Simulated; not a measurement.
# What each rung costs, and what it gives

Saddle point of CH6BNS, closed shell (CH₆BNS ([CH3][B]([NH2])[SH]) → CH₄BN ([CH3][B][NH]) + H₂S; bonds formed: S2–H4; bonds broken: B1–S2, N3–H4), PBE0-D4/def2-TZVP structure:

```xyz
10
angstrom
B 0.0099 0.2384 -0.2366
S -1.8576 -0.7116 0.4678
N -0.4390 0.5177 -1.4538
H -1.7720 -0.2322 -0.8887
C 1.1412 0.2821 0.8268
H -1.4946 -1.9660 0.1513
H 0.1240 0.9869 -2.1510
H 2.0251 0.7784 0.4165
H 1.4346 -0.7213 1.1469
H 0.8284 0.8276 1.7210
```

Barriers are electronic and count from the start structure reached by relaxing down the imaginary mode.

Basis: as named in each row; cores frozen in the correlated methods. B3LYP uses VWN-RPA correlation. Extrapolation: Hartree–Fock as exp(−7.88 √X), correlation as X^−2.97.

Times are rough, for one single point on 4 threads of a shared host (Intel Xeon Platinum 8488C).

The estimate by CCSD(T) at an estimated basis limit (MP2 extrapolated from triple and quadruple zeta, plus CCSD(T) − MP2 in triple zeta) is 2.835 eV.

```csv
method,basis,time (s),barrier (eV),method less estimate
HF,STO-3G,under 1,4.334,1.499
PBE-D4,STO-3G,under 1,2.917,0.082
SPW92,def2-SVP,under 1,2.479,-0.356
PBE-D4,def2-SVP,under 1,2.513,-0.322
PBE0-D4,def2-SVP,under 1,2.774,-0.061
B3LYP-D4,6-31G,under 1,3.106,0.271
SPW92,def2-TZVPP,under 1,2.511,-0.324
PBE-D4,def2-TZVPP,1,2.539,-0.296
BLYP-D4,def2-TZVPP,1,2.542,-0.293
B3LYP-D4,def2-TZVPP,1,2.749,-0.086
BHLYP-D4,def2-TZVPP,2,3.022,0.188
CAM-B3LYP-D4,def2-TZVPP,2,2.866,0.032
r2SCAN-D4,def2-TZVPP,2,2.717,-0.118
PBE0-D4,def2-TZVPP,2,2.785,-0.050
wB97M-V,def2-SVP,2,2.790,-0.045
CCSD(T),def2-SVP,2,2.839,0.004
r2SCAN0-D4,def2-TZVPP,2,2.881,0.046
B2PLYP,def2-TZVPP,3,2.787,-0.048
PBE-QIDH,def2-TZVPP,3,2.908,0.073
RPA on PBE,def2-TZVPP,3,2.760,-0.075
wB97X-V,def2-TZVPP,3,2.909,0.074
wB97M-V,def2-TZVPP,3,2.819,-0.016
B97M-V,def2-TZVPP,4,2.832,-0.003
MP2,def2-QZVPP,10,2.808,-0.026
CCSD(T),def2-TZVPP,30,2.828,-0.007
```

All methods are single points on the PBE0-D4 structures.

No T1 diagnostic of these runs exceeds 0.014.

Labels in which every atom is bracketed show which atoms are joined, not bond orders.
